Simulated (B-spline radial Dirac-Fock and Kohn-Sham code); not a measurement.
Auger decay of the 2p3/2 hole in Ra

System: the Ra atom, configuration [Rn] 7s2.

The run's input, task.json:

```json
{"items": [{
  "Z": 88,
  "q": 0,
  "cfg": [[1, 0, 2], [2, 0, 2], [2, 1, 6], [3, 0, 2], [3, 1, 6], [3, 2, 10], [4, 0, 2], [4, 1, 6], [4, 2, 10], [4, 3, 14], [5, 0, 2], [5, 1, 6], [5, 2, 10], [6, 0, 2], [6, 1, 6], [7, 0, 2]],
  "A": 226,
  "rrms": 5.7211,
  "do": ["binding", "quiet", "decay"],
  "holes": ["K", "L1", "L2", "L3", "M1", "M2", "M3", "M4", "M5", "N1", "N2", "N3", "N4", "N5", "N6", "N7"]
}]}
```

Run with: `python xray_run.py task.json out`

Method: independent-particle radiative and Coulomb Auger rates from relativistic LDA hole-state orbitals, with Dirac-Fock energies. Computed with an atomic code on a B-spline grid. Kinetic energies are configuration averages from the vacuum level; the two-hole energies are estimated from single-hole states.

```
transition  kinetic energy (eV)  width (meV)  share (%)
   L3-M1M3               6747.1          131        3.0
   L3-M2M3               7074.5          226        5.2
   L3-M3M3               7775.8          261        6.0
   L3-M3M4               8310.9          295        6.8
   L3-M3M5               8459.9          386        8.9
   L3-M4M5               8984.7          813       18.7
   L3-M5M5               9130.8          513       11.8
   L3-M4N5              11536.1          126        2.9
   L3-M5N4              11644.6          153        3.5
   L3-M5N5              11680.0          182        4.2
```

The listed channels hold 71 % of the non-radiative rate. Summed by principal shells, of 4.36 eV in all: LMM 64.8 %, LMN 26.8 %, LMO 4.5 %, LNN 2.6 %, LNO 0.9 %, LMP 0.3 %.
